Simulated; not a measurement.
**Molecular dynamics of CH$_{2}$FOSi**

Input file:

```yaml
crystal:
  periodic: [false, false, false]
  atoms:
    - { symbol: C, position_ang: [-0.48213, 0.92258, -0.92401] }
    - { symbol: Si, position_ang: [-0.375146, -0.440827, 0.257958] }
    - { symbol: O, position_ang: [1.182886, -0.629222, 0.859068] }
    - { symbol: F, position_ang: [-0.634751, -1.850783, -0.491375] }
    - { symbol: H, position_ang: [-1.135831, 1.788324, -1.005609] }
    - { symbol: H, position_ang: [1.444972, 0.209928, 1.303958] }
magnetization:
  spin_polarized: true
  initial_magnetization: 1
basis:
  gaussian: { orbitals: STO-3G }
hamiltonian:
  xc: hf
md:
  timestep: 0.5
  n_steps: 166
  ensemble: nvt_nose_hoover
  temperature: 500.0
  initial_velocities: maxwell_boltzmann
  seed: 808154
  nose_hoover: { tau: 300.0, chain_length: 1 }
  masses: [{ species: H, mass: 2.014 }]
```

Launched with:

```bash
$ dft run input.yaml --threads 1 --pin off --max-ram 2048MiB --backend cpu --events-out ev --progress --plain --runs-dir out
```

It starts from a relaxed structure.

Output, in part (one step line in 2, the closing report, with atoms numbered from 0):

```
md step     0: t =     0.00 fs  T =   500.0 K  F+E_penalty+E_count = -13495.61523149 eV  E_kin = 0.258520 eV  conserved = -13495.35671149 eV  (145 SCF iters)
md step     2: t =     1.00 fs  T =   478.3 K  F+E_penalty+E_count = -13495.60387206 eV  E_kin = 0.247310 eV  conserved = -13495.35656228 eV  (65 SCF iters)
md step     4: t =     2.00 fs  T =   429.5 K  F+E_penalty+E_count = -13495.57828167 eV  E_kin = 0.222058 eV  conserved = -13495.35622361 eV  (64 SCF iters)
md step     6: t =     3.00 fs  T =   390.8 K  F+E_penalty+E_count = -13495.55811419 eV  E_kin = 0.202061 eV  conserved = -13495.35605469 eV  (65 SCF iters)
md step     8: t =     4.00 fs  T =   380.8 K  F+E_penalty+E_count = -13495.55310894 eV  E_kin = 0.196877 eV  conserved = -13495.35623487 eV  (64 SCF iters)
md step    10: t =     5.00 fs  T =   380.2 K  F+E_penalty+E_count = -13495.55307972 eV  E_kin = 0.196562 eV  conserved = -13495.35652332 eV  (65 SCF iters)
md step    12: t =     6.00 fs  T =   357.2 K  F+E_penalty+E_count = -13495.54128680 eV  E_kin = 0.184708 eV  conserved = -13495.35658808 eV  (64 SCF iters)
md step    14: t =     7.00 fs  T =   304.0 K  F+E_penalty+E_count = -13495.51355398 eV  E_kin = 0.157186 eV  conserved = -13495.35638162 eV  (63 SCF iters)
md step    16: t =     8.00 fs  T =   243.0 K  F+E_penalty+E_count = -13495.48172127 eV  E_kin = 0.125626 eV  conserved = -13495.35611437 eV  (68 SCF iters)
md step    18: t =     9.00 fs  T =   204.4 K  F+E_penalty+E_count = -13495.46167799 eV  E_kin = 0.105697 eV  conserved = -13495.35600560 eV  (68 SCF iters)
md step    20: t =    10.00 fs  T =   201.3 K  F+E_penalty+E_count = -13495.46015065 eV  E_kin = 0.104071 eV  conserved = -13495.35611025 eV  (68 SCF iters)
md step    22: t =    11.00 fs  T =   221.9 K  F+E_penalty+E_count = -13495.47101354 eV  E_kin = 0.114726 eV  conserved = -13495.35632588 eV  (68 SCF iters)
md step    24: t =    12.00 fs  T =   241.6 K  F+E_penalty+E_count = -13495.48134821 eV  E_kin = 0.124906 eV  conserved = -13495.35649022 eV  (68 SCF iters)
md step    26: t =    13.00 fs  T =   242.0 K  F+E_penalty+E_count = -13495.48154830 eV  E_kin = 0.125143 eV  conserved = -13495.35646626 eV  (69 SCF iters)
md step    28: t =    14.00 fs  T =   226.9 K  F+E_penalty+E_count = -13495.47350733 eV  E_kin = 0.117331 eV  conserved = -13495.35624966 eV  (68 SCF iters)
md step    30: t =    15.00 fs  T =   220.7 K  F+E_penalty+E_count = -13495.47009026 eV  E_kin = 0.114123 eV  conserved = -13495.35605448 eV  (67 SCF iters)
md step    32: t =    16.00 fs  T =   244.3 K  F+E_penalty+E_count = -13495.48235448 eV  E_kin = 0.126333 eV  conserved = -13495.35612460 eV  (67 SCF iters)
md step    34: t =    17.00 fs  T =   289.8 K  F+E_penalty+E_count = -13495.50608939 eV  E_kin = 0.149817 eV  conserved = -13495.35639498 eV  (68 SCF iters)
md step    36: t =    18.00 fs  T =   327.3 K  F+E_penalty+E_count = -13495.52562389 eV  E_kin = 0.169204 eV  conserved = -13495.35656702 eV  (65 SCF iters)
md step    38: t =    19.00 fs  T =   336.8 K  F+E_penalty+E_count = -13495.53048203 eV  E_kin = 0.174148 eV  conserved = -13495.35650949 eV  (66 SCF iters)
md step    40: t =    20.00 fs  T =   323.7 K  F+E_penalty+E_count = -13495.52348918 eV  E_kin = 0.167353 eV  conserved = -13495.35633975 eV  (65 SCF iters)
md step    42: t =    21.00 fs  T =   307.1 K  F+E_penalty+E_count = -13495.51474163 eV  E_kin = 0.158769 eV  conserved = -13495.35620571 eV  (161 SCF iters)
md step    44: t =    22.00 fs  T =   303.3 K  F+E_penalty+E_count = -13495.51270739 eV  E_kin = 0.156797 eV  conserved = -13495.35617236 eV  (65 SCF iters)
md step    46: t =    23.00 fs  T =   316.5 K  F+E_penalty+E_count = -13495.51958693 eV  E_kin = 0.163623 eV  conserved = -13495.35625664 eV  (64 SCF iters)
md step    48: t =    24.00 fs  T =   336.7 K  F+E_penalty+E_count = -13495.53017972 eV  E_kin = 0.174081 eV  conserved = -13495.35642509 eV  (63 SCF iters)
md step    50: t =    25.00 fs  T =   344.6 K  F+E_penalty+E_count = -13495.53436286 eV  E_kin = 0.178172 eV  conserved = -13495.35655460 eV  (63 SCF iters)
md step    52: t =    26.00 fs  T =   326.2 K  F+E_penalty+E_count = -13495.52475298 eV  E_kin = 0.168662 eV  conserved = -13495.35649143 eV  (64 SCF iters)
md step    54: t =    27.00 fs  T =   289.2 K  F+E_penalty+E_count = -13495.50532332 eV  E_kin = 0.149510 eV  conserved = -13495.35624930 eV  (64 SCF iters)
md step    56: t =    28.00 fs  T =   259.9 K  F+E_penalty+E_count = -13495.48999573 eV  E_kin = 0.134384 eV  conserved = -13495.35608097 eV  (62 SCF iters)
md step    58: t =    29.00 fs  T =   256.5 K  F+E_penalty+E_count = -13495.48829404 eV  E_kin = 0.132611 eV  conserved = -13495.35618486 eV  (63 SCF iters)
md step    60: t =    30.00 fs  T =   267.8 K  F+E_penalty+E_count = -13495.49437102 eV  E_kin = 0.138474 eV  conserved = -13495.35643344 eV  (62 SCF iters)
md step    62: t =    31.00 fs  T =   266.7 K  F+E_penalty+E_count = -13495.49386812 eV  E_kin = 0.137880 eV  conserved = -13495.35656062 eV  (63 SCF iters)
md step    64: t =    32.00 fs  T =   238.5 K  F+E_penalty+E_count = -13495.47916239 eV  E_kin = 0.123311 eV  conserved = -13495.35645995 eV  (62 SCF iters)
md step    66: t =    33.00 fs  T =   194.4 K  F+E_penalty+E_count = -13495.45610277 eV  E_kin = 0.100511 eV  conserved = -13495.35623262 eV  (64 SCF iters)
md step    68: t =    34.00 fs  T =   160.4 K  F+E_penalty+E_count = -13495.43832397 eV  E_kin = 0.082926 eV  conserved = -13495.35606622 eV  (63 SCF iters)
md step    70: t =    35.00 fs  T =   155.6 K  F+E_penalty+E_count = -13495.43586391 eV  E_kin = 0.080460 eV  conserved = -13495.35609759 eV  (62 SCF iters)
md step    72: t =    36.00 fs  T =   176.3 K  F+E_penalty+E_count = -13495.44676541 eV  E_kin = 0.091168 eV  conserved = -13495.35631953 eV  (64 SCF iters)
md step    74: t =    37.00 fs  T =   197.1 K  F+E_penalty+E_count = -13495.45771830 eV  E_kin = 0.101914 eV  conserved = -13495.35655921 eV  (63 SCF iters)
md step    76: t =    38.00 fs  T =   191.5 K  F+E_penalty+E_count = -13495.45481731 eV  E_kin = 0.099034 eV  conserved = -13495.35657472 eV  (63 SCF iters)
md step    78: t =    39.00 fs  T =   159.1 K  F+E_penalty+E_count = -13495.43773366 eV  E_kin = 0.082263 eV  conserved = -13495.35629646 eV  (63 SCF iters)
md step    80: t =    40.00 fs  T =   131.2 K  F+E_penalty+E_count = -13495.42297965 eV  E_kin = 0.067837 eV  conserved = -13495.35599703 eV  (64 SCF iters)
md step    82: t =    41.00 fs  T =   140.4 K  F+E_penalty+E_count = -13495.42776226 eV  E_kin = 0.072614 eV  conserved = -13495.35603025 eV  (64 SCF iters)
md step    84: t =    42.00 fs  T =   183.3 K  F+E_penalty+E_count = -13495.45019263 eV  E_kin = 0.094754 eV  conserved = -13495.35635503 eV  (64 SCF iters)
md step    86: t =    43.00 fs  T =   224.1 K  F+E_penalty+E_count = -13495.47151151 eV  E_kin = 0.115877 eV  conserved = -13495.35659754 eV  (64 SCF iters)
md step    88: t =    44.00 fs  T =   235.1 K  F+E_penalty+E_count = -13495.47709991 eV  E_kin = 0.121575 eV  conserved = -13495.35654145 eV  (65 SCF iters)
md step    90: t =    45.00 fs  T =   221.2 K  F+E_penalty+E_count = -13495.46959993 eV  E_kin = 0.114370 eV  conserved = -13495.35630009 eV  (64 SCF iters)
md step    92: t =    46.00 fs  T =   209.1 K  F+E_penalty+E_count = -13495.46309287 eV  E_kin = 0.108107 eV  conserved = -13495.35610775 eV  (66 SCF iters)
md step    94: t =    47.00 fs  T =   221.0 K  F+E_penalty+E_count = -13495.46918500 eV  E_kin = 0.114253 eV  conserved = -13495.35610758 eV  (65 SCF iters)
md step    96: t =    48.00 fs  T =   257.1 K  F+E_penalty+E_count = -13495.48796161 eV  E_kin = 0.132913 eV  conserved = -13495.35628519 eV  (66 SCF iters)
md step    98: t =    49.00 fs  T =   296.8 K  F+E_penalty+E_count = -13495.50865678 eV  E_kin = 0.153464 eV  conserved = -13495.35650147 eV  (65 SCF iters)
md step   100: t =    50.00 fs  T =   315.2 K  F+E_penalty+E_count = -13495.51817169 eV  E_kin = 0.162980 eV  conserved = -13495.35658298 eV  (64 SCF iters)
md step   102: t =    51.00 fs  T =   302.9 K  F+E_penalty+E_count = -13495.51157391 eV  E_kin = 0.156601 eV  conserved = -13495.35644810 eV  (64 SCF iters)
md step   104: t =    52.00 fs  T =   274.7 K  F+E_penalty+E_count = -13495.49666261 eV  E_kin = 0.142007 eV  conserved = -13495.35621072 eV  (64 SCF iters)
md step   106: t =    53.00 fs  T =   256.2 K  F+E_penalty+E_count = -13495.48694593 eV  E_kin = 0.132457 eV  conserved = -13495.35611777 eV  (65 SCF iters)
md step   108: t =    54.00 fs  T =   257.3 K  F+E_penalty+E_count = -13495.48762073 eV  E_kin = 0.133053 eV  conserved = -13495.35626954 eV  (65 SCF iters)
md step   110: t =    55.00 fs  T =   262.1 K  F+E_penalty+E_count = -13495.49021258 eV  E_kin = 0.135517 eV  conserved = -13495.35647307 eV  (65 SCF iters)
md step   112: t =    56.00 fs  T =   248.7 K  F+E_penalty+E_count = -13495.48322160 eV  E_kin = 0.128573 eV  conserved = -13495.35650290 eV  (65 SCF iters)
md step   114: t =    57.00 fs  T =   213.6 K  F+E_penalty+E_count = -13495.46487567 eV  E_kin = 0.110442 eV  conserved = -13495.35635779 eV  (66 SCF iters)
md step   116: t =    58.00 fs  T =   173.1 K  F+E_penalty+E_count = -13495.44370753 eV  E_kin = 0.089505 eV  conserved = -13495.35618625 eV  (65 SCF iters)
md step   118: t =    59.00 fs  T =   147.1 K  F+E_penalty+E_count = -13495.43014869 eV  E_kin = 0.076078 eV  conserved = -13495.35610462 eV  (64 SCF iters)
md step   120: t =    60.00 fs  T =   145.6 K  F+E_penalty+E_count = -13495.42931698 eV  E_kin = 0.075257 eV  conserved = -13495.35614161 eV  (62 SCF iters)
md step   122: t =    61.00 fs  T =   163.8 K  F+E_penalty+E_count = -13495.43886029 eV  E_kin = 0.084713 eV  conserved = -13495.35627964 eV  (63 SCF iters)
md step   124: t =    62.00 fs  T =   185.5 K  F+E_penalty+E_count = -13495.45016284 eV  E_kin = 0.095898 eV  conserved = -13495.35645704 eV  (65 SCF iters)
md step   126: t =    63.00 fs  T =   190.5 K  F+E_penalty+E_count = -13495.45277199 eV  E_kin = 0.098503 eV  conserved = -13495.35652756 eV  (66 SCF iters)
md step   128: t =    64.00 fs  T =   172.5 K  F+E_penalty+E_count = -13495.44325236 eV  E_kin = 0.089209 eV  conserved = -13495.35636597 eV  (66 SCF iters)
md step   130: t =    65.00 fs  T =   150.5 K  F+E_penalty+E_count = -13495.43155819 eV  E_kin = 0.077834 eV  conserved = -13495.35610585 eV  (67 SCF iters)
md step   132: t =    66.00 fs  T =   152.9 K  F+E_penalty+E_count = -13495.43269160 eV  E_kin = 0.079067 eV  conserved = -13495.35606149 eV  (67 SCF iters)
md step   134: t =    67.00 fs  T =   184.5 K  F+E_penalty+E_count = -13495.44918074 eV  E_kin = 0.095387 eV  conserved = -13495.35629393 eV  (68 SCF iters)
md step   136: t =    68.00 fs  T =   219.8 K  F+E_penalty+E_count = -13495.46759423 eV  E_kin = 0.113642 eV  conserved = -13495.35653116 eV  (67 SCF iters)
md step   138: t =    69.00 fs  T =   231.5 K  F+E_penalty+E_count = -13495.47359392 eV  E_kin = 0.119713 eV  conserved = -13495.35654862 eV  (68 SCF iters)
md step   140: t =    70.00 fs  T =   216.3 K  F+E_penalty+E_count = -13495.46545521 eV  E_kin = 0.111848 eV  conserved = -13495.35636486 eV  (67 SCF iters)
md step   142: t =    71.00 fs  T =   194.4 K  F+E_penalty+E_count = -13495.45382292 eV  E_kin = 0.100525 eV  conserved = -13495.35613860 eV  (224 SCF iters)
md step   144: t =    72.00 fs  T =   191.6 K  F+E_penalty+E_count = -13495.45218833 eV  E_kin = 0.099061 eV  conserved = -13495.35604687 eV  (68 SCF iters)
md step   146: t =    73.00 fs  T =   218.0 K  F+E_penalty+E_count = -13495.46589109 eV  E_kin = 0.112711 eV  conserved = -13495.35618485 eV  (67 SCF iters)
md step   148: t =    74.00 fs  T =   257.7 K  F+E_penalty+E_count = -13495.48659379 eV  E_kin = 0.133240 eV  conserved = -13495.35645961 eV  (66 SCF iters)
md step   150: t =    75.00 fs  T =   280.2 K  F+E_penalty+E_count = -13495.49825128 eV  E_kin = 0.144861 eV  conserved = -13495.35661228 eV  (65 SCF iters)
md step   152: t =    76.00 fs  T =   269.5 K  F+E_penalty+E_count = -13495.49243359 eV  E_kin = 0.139324 eV  conserved = -13495.35645281 eV  (67 SCF iters)
md step   154: t =    77.00 fs  T =   244.0 K  F+E_penalty+E_count = -13495.47881384 eV  E_kin = 0.126146 eV  conserved = -13495.35612415 eV  (67 SCF iters)
md step   156: t =    78.00 fs  T =   239.6 K  F+E_penalty+E_count = -13495.47632572 eV  E_kin = 0.123877 eV  conserved = -13495.35601278 eV  (68 SCF iters)
md step   158: t =    79.00 fs  T =   268.3 K  F+E_penalty+E_count = -13495.49129038 eV  E_kin = 0.138704 eV  conserved = -13495.35626488 eV  (66 SCF iters)
md step   160: t =    80.00 fs  T =   302.8 K  F+E_penalty+E_count = -13495.50934736 eV  E_kin = 0.156574 eV  conserved = -13495.35658311 eV  (65 SCF iters)
md step   162: t =    81.00 fs  T =   308.0 K  F+E_penalty+E_count = -13495.51194012 eV  E_kin = 0.159258 eV  conserved = -13495.35663452 eV  (65 SCF iters)
md step   164: t =    82.00 fs  T =   277.2 K  F+E_penalty+E_count = -13495.49564897 eV  E_kin = 0.143331 eV  conserved = -13495.35640728 eV  (65 SCF iters)
md step   166: t =    83.00 fs  T =   235.4 K  F+E_penalty+E_count = -13495.47361714 eV  E_kin = 0.121690 eV  conserved = -13495.35613825 eV  (207 SCF iters)
Total energy: -13495.47361714 eV, -495.9495078693 hartree
Atom 0 at    -0.425236     0.918376    -0.883214 Å, force    -1.765621     0.769511    -1.076471 eV/Å
Atom 1 at    -0.372569    -0.435325     0.288278 Å, force     0.446926     0.013872    -0.234389 eV/Å
Atom 2 at     1.236504    -0.532372     0.772192 Å, force    -0.297585    -0.202134    -0.131568 eV/Å
Atom 3 at    -0.676940    -1.817104    -0.491338 Å, force    -0.076091    -0.177746    -0.003101 eV/Å
Atom 4 at    -1.309716     1.349786    -1.424030 Å, force     1.239077    -0.349813     0.641057 eV/Å
Atom 5 at     1.215661    -0.490252     1.746064 Å, force     0.453294    -0.053690     0.804473 eV/Å
Dipole moment:    -0.342775     0.187223     0.441736 e Å
```

The run went to its last step. The conserved energy stayed within 0.12 meV per atom of its start (net change 0.096 meV per atom), so the integration is sound. The mean temperature of the second half is 54 % below the set value. A run of 0.083 ps of so small a system gives no equilibrium averages. Limits of this set-up: minimal basis.

The same pairs are bonded in the first frame and the last. Pairs count as bonded within 1.25 times the sum of covalent radii (0.12 Å more for H–H).

Last frame:

```xyz
6
Properties=species:S:1:pos:R:3
C -0.425 0.918 -0.883
Si -0.373 -0.435 0.288
O 1.236 -0.532 0.772
F -0.677 -1.817 -0.491
H -1.310 1.350 -1.424
H 1.216 -0.490 1.746
```

Time of the run: 63 s on 1 thread of Arm Neoverse V1, on a shared host, peak memory 0.077 GiB.
